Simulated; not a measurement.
Species: Bk2+. Configuration: [Xe] 4f14 5d10 5f10 6s1 6p6 (not the ground configuration). Calculated with a radial shooting solver on a logarithmic mesh with Libxc functionals: Dirac Kohn-Sham, exchange-only LDA, spin-unpolarised, spherical densities, point nucleus; open shells are shared between the two j in proportion to 2j + 1. Some entries of the table are withheld. Estimate them.

orbital     occ.  eigenvalue (eV)  <r> (bohr)  <1/r> (bohr^-1)
1s1/2          2        -131925.3     0.01258            136.0
2s1/2          2        -25154.49     0.05196            34.78
2p1/2          2        -24291.92     0.04177              (1)
2p3/2          4        -19294.52     0.05271              (2)
3s1/2          2        -6462.583      0.1357            12.55
3p1/2          2        -6071.533      0.1271            12.43
3p3/2          4        -4904.026      0.1467            9.673
3d3/2          4        -4299.696      0.1261            9.580
3d5/2          6        -4070.454      0.1318            9.057
4s1/2          2        -1703.289      0.2935            5.383
4p1/2          2        -1524.760         (3)            5.265
4p3/2          4        -1212.076         (4)            4.315
4d3/2          4        -932.5635      0.3236            4.142
4d5/2          6        -876.2488      0.3346            3.958
4f5/2          6        -507.6484      0.3191            3.712
4f7/2          8        -492.3272      0.3244            3.642
5s1/2          2        -395.4474      0.6012            2.430
5p1/2          2        -323.3565      0.6216              (5)
5p3/2          4        -244.2949      0.7029              (6)
5d3/2          4        -139.6993         (7)            1.730
5d5/2          6        -127.9959         (8)            1.657
6s1/2          1         -67.1724       1.333            1.008
6p1/2          2         -46.1871       1.491           0.8895
6p3/2          4         -34.0008       1.756           0.7337
5f5/2    4.28571         -16.8327       1.223            1.106
5f7/2    5.71429         -15.3965       1.270            1.069
7s1/2          0         -14.5312       3.357           0.3753
6d3/2          0         -12.8598       2.657           0.4758
6d5/2          0         -12.1379       2.790           0.4509

Answer. 
(1) 2p1/2 <1/r> (bohr^-1): 34.62
(2) 2p3/2 <1/r> (bohr^-1): 24.23
(3) 4p1/2 <r> (bohr): 0.2910
(4) 4p3/2 <r> (bohr): 0.3291
(5) 5p1/2 <1/r> (bohr^-1): 2.315
(6) 5p3/2 <1/r> (bohr^-1): 1.952
(7) 5d3/2 <r> (bohr): 0.7755
(8) 5d5/2 <r> (bohr): 0.8039

The calculation behind this took 0.31 s on one thread (processor not recorded).
